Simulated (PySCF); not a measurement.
**Radial density of Rn (radon, neutral)**

HSE06, [Xe] 4f14 5d10 6s1 6p6 7p1, 6s spin antiparallel (an excited configuration). Computed with PySCF 2.14 in aug-cc-pVTZ-PP with ECP60MDF (6s5p4d2f, 55 functions), with scalar relativity through the core potential. This is the valence pseudo-density: the core potential removes the inner electrons and smooths the orbitals near the nucleus.

| r (bohr) | 4πr²ρ (e/bohr) | 4πr²(ρα − ρβ) |
| --- | --- | --- |
| 0.00274 | 1.278e-05 | 0.0000 |
| 0.00461 | 3.496e-05 | 0.0000 |
| 0.00776 | 9.024e-05 | 0.0000 |
| 0.0131 | 0.0002029 | 0.0000 |
| 0.0220 | 0.0003606 | -0.0001 |
| 0.0369 | 0.0005258 | -0.0001 |
| 0.0621 | 0.0006399 | -0.0001 |
| 0.104 | 0.001879 | -0.0001 |
| 0.176 | 0.01715 | -0.0003 |
| 0.296 | 0.3228 | -0.0081 |
| 0.497 | 7.428 | -0.1629 |
| 0.836 | 25.44 | 0.0068 |
| 1.41 | 9.198 | -0.6888 |
| 2.37 | 3.643 | -0.3570 |
| 3.98 | 0.4967 | 0.0980 |
| 6.69 | 0.2326 | 0.2291 |
| 11.3 | 0.002018 | 0.0020 |

Energies and moments cover only the electrons outside the core potential. Spin-orbit coupling, absent here, splits the open shell strongly. The outer electron is Rydberg-like, and this basis confines it to a smaller radius and binds it less than a complete one would. With the s spin flipped the determinant is a mixture of two multiplicities, not a spectroscopic state.
